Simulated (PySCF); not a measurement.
Choosing a molecule for a target property.

All species are isolated and taken at one optimised geometry, non-relativistic unless stated; the electronic structure was computed with PySCF and density fitting.

The conformers computed, where there is a choice (atom-mapped SMILES and torsion angles):
- `[CH3:1][CH2:2][CH2:3][C:4]#[C:5][CH2:6][SiH2:7][CH3:8]`: C1–C2–C3–C4 65°, C5–C6–Si7–C8 62°
- `[CH3:1]/[CH:2]=[CH:3]\[C:4]1=[C:5]([F:6])[SiH2:7][CH:8]=[C:9]1[Cl:10]`: C2–C3–C4–C5 46°
- `[CH3:1][NH:2][Si@@H:3]1[CH2:4][CH2:5][C@H:6]1[C@@H:7]([CH3:8])[F:9]`: C1–N2–Si3–C4 165°, C5–C6–C7–C8 173°
- `[CH2:1]=[CH:2][SiH2:3][Si@:4]1([SiH3:5])[SiH2:6][CH2:7][S:8]1`: C1–C2–Si3–Si4 -111°, C2–Si3–Si4–Si5 62°

(1) Wanted: HOMO–LUMO gap above 6 eV (PBE0/pcSseg-1) and dipole moment below 1.6 D (PBE0/pcSseg-1), at GFN2-xTB geometries. Which candidate meets both?
A. `CCCC#CC[SiH2]C`
B. `C/C=C\C1=C(F)[SiH2]C=C1Cl`
C. `C=C[SiH2][Si@]1([SiH3])[SiH2]CS1`
D. `CN[Si@@H]1CC[C@H]1[C@@H](C)F`

## Answers

(1) A. Computed values:
```
                         species  HOMO–LUMO gap  dipole moment
       C/C=C\C1=C(F)[SiH2]C=C1Cl        4.66 eV         1.06 D
C=C[SiH2][Si@]1([SiH3])[SiH2]CS1        5.17 eV         2.12 D
    CN[Si@@H]1CC[C@H]1[C@@H](C)F        7.40 eV         3.19 D
                  CCCC#CC[SiH2]C        7.92 eV         0.58 D
```

Timing: 4 timed runs behind this (PBE0/pcSseg-1 NMR shielding; inputs of 18 to 23 atoms) took 49 s to 2.7 min of wall time each, on one thread of various Arm Neoverse and Intel Xeon processors. The hosts were shared, so the times are rough.
